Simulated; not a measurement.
Input (PBE0/6-31G*):

Input:
```yaml
crystal:
  periodic: [false, false, false]
  atoms:
    - {symbol: C, position_ang: [-1.81506966, -1.94650012, 0.34855626]}
    - {symbol: C, position_ang: [-1.06912808, -0.80710799, 0.93647513]}
    - {symbol: C, position_ang: [-0.48432639, 0.17549636, -0.09443921]}
    - {symbol: C, position_ang: [0.08766033, 1.40904946, 0.61565692]}
    - {symbol: C, position_ang: [0.61973531, 2.49146093, -0.31948032]}
    - {symbol: C, position_ang: [0.51764955, -0.50716187, -1.04126043]}
    - {symbol: C, position_ang: [1.80599488, -0.99919792, -0.38431152]}
    - {symbol: H, position_ang: [-1.89041433, -2.89539129, 0.86077646]}
    - {symbol: H, position_ang: [-2.41186129, -1.80919934, -0.54426639]}
    - {symbol: H, position_ang: [-1.73715533, -0.23167293, 1.59899450]}
    - {symbol: H, position_ang: [-0.27504393, -1.17559742, 1.59360080]}
    - {symbol: H, position_ang: [-1.32046229, 0.51794920, -0.71775459]}
    - {symbol: H, position_ang: [-0.70103503, 1.83558278, 1.24284834]}
    - {symbol: H, position_ang: [0.87952665, 1.09860039, 1.30430748]}
    - {symbol: H, position_ang: [1.48895011, 2.15057234, -0.88405163]}
    - {symbol: H, position_ang: [-0.14293111, 2.79723468, -1.04024331]}
    - {symbol: H, position_ang: [0.92080836, 3.37822442, 0.24119655]}
    - {symbol: H, position_ang: [0.01455993, -1.35421607, -1.51482669]}
    - {symbol: H, position_ang: [0.76898950, 0.18394638, -1.84937933]}
    - {symbol: H, position_ang: [2.37597333, -0.18019934, 0.05813420]}
    - {symbol: H, position_ang: [1.60575169, -1.72729981, 0.40365817]}
    - {symbol: H, position_ang: [2.44924811, -1.48476687, -1.12017564]}
basis:
  gaussian:
    orbitals: 6-31G*
hamiltonian:
  xc: {name: PBE0}
magnetization: {spin_polarized: true, initial_magnetization: 1}
```

Output:

```
Functional definition: PBE0
integrals: 0.13 GiB planned
1490 factors; integrals over basis functions are off by at most 5.7e-4 eV
0.20 GiB of the device are held for the grids
0.63 GiB of device memory are held for the factors and their scratch space
mean field: 0.47 GiB planned
mean field evaluation 1: about -7483.3971 eV, gradient 4.4e1 eV
mean field evaluation 2: about -7481.7616 eV, gradient 4.7e1 eV
mean field evaluation 4: about -7492.7385 eV, gradient 1.5e0 eV
mean field evaluation 8: about -7493.2913 eV, gradient 1.4e-1 eV
mean field evaluation 16: about -7493.2915 eV, gradient 1.9e-4 eV
mean field -7493.29147499 eV, -275.3733825704 hartree, gradient 7.9e-5 eV, S^2 0.754695; 0 other end points of the search recorded, 0 dependent functions left out
reference -7493.29149570 eV, -275.3733833316 hartree; 29, 28 occupied and 106, 107 virtual orbitals, 1490 factors
Total energy: -7493.29149570 eV, -275.3733833316 hartree
```
